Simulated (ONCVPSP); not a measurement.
How hard is this Ac ONCV potential?

```json
{
 "Element": "actinium (Ac)",
 "Generator": "ONCVPSP 4.0.1",
 "Type": "optimised norm-conserving Vanderbilt (ONCV)",
 "Functional": "PBE",
 "Relativity": "scalar-relativistic",
 "Frozen core": "[Xe] 4f14 5d10",
 "Valence charge": "11",
 "Reference configuration": "6s2 6p6 6d1 7s2",
 "Partial waves": "6s+7s: rc 2.75 bohr, ncon 3, nbas 7, qcut 5.3 1/bohr, 3 projectors, debl 1.7 Ha; 6p: rc 3.05 bohr, ncon 4, nbas 8, qcut 4 1/bohr, 2 projectors, debl 0.8 Ha; 6d: rc 4.00 bohr, ncon 4, nbas 8, qcut 4.1 1/bohr, 3 projectors, debl 3.2 Ha; f scattering state at 0.02 Ha: rc 3.80 bohr, ncon 4, nbas 8, qcut 2.9 1/bohr, 3 projectors, debl 2.7 Ha",
 "Local potential": "polynomial inside 2.35 bohr (lpopt 5, dvloc0 0 Ha)",
 "Core correction": "polynomial model core, fcfact 0.65"
}
```

In the f channel the program set the typed energies aside and used 0.001, 2.701, 5.401 Ha.

Q: For each optimised wave give the share of its norm inside rc, the residual kinetic energy above qcut (Ha) and the cutoffs (Ha) for errors of 10, 1, 0.1 and 0.01 mHa per electron.

A:

```
         wave  norm inside rc  residual KE  10 mHa  1 mHa  0.1 mHa     0.01 mHa
           6s           0.975      7.6e-08     6.1    8.3     10.2         11.4
           7s           0.110      4.1e-08     4.7    7.6      9.7         11.2
s projector 3           0.158      9.1e-07     7.3    9.8     11.4         13.0
           6p           0.934      1.9e-06     3.0    3.9      4.9          6.1
p projector 2           0.121      1.0e-05     2.6    3.6      4.9          8.1
           6d           0.684      3.6e-09     2.8    4.0      5.1          6.1
d projector 2           0.188      3.9e-05     5.1    5.8      7.8         11.9
d projector 3           0.158      8.0e-03     8.8   14.0     22.0         28.6
f projector 1           0.882      3.8e-02     9.7   18.4     67.8  not reached
f projector 2           0.285      7.7e-02    16.9   23.6     30.0         44.7
f projector 3           0.165      1.4e+00     8.4   27.2     31.4         43.6
```

The occupied waves need 8.3 Ha and 10 Ha for 1 and 0.1 mHa. The cutoffs count occupied waves only; projector 3 of the f channel, the hardest unoccupied one, needs 27 Ha at the loose tolerance. 1 of 4 tests not solved or not reliable.

Cost: the ONCVPSP run behind this took 6.1 s on one thread (processor not recorded). Launch command: `oncvpsp.x < Ac.dat > Ac.out`.
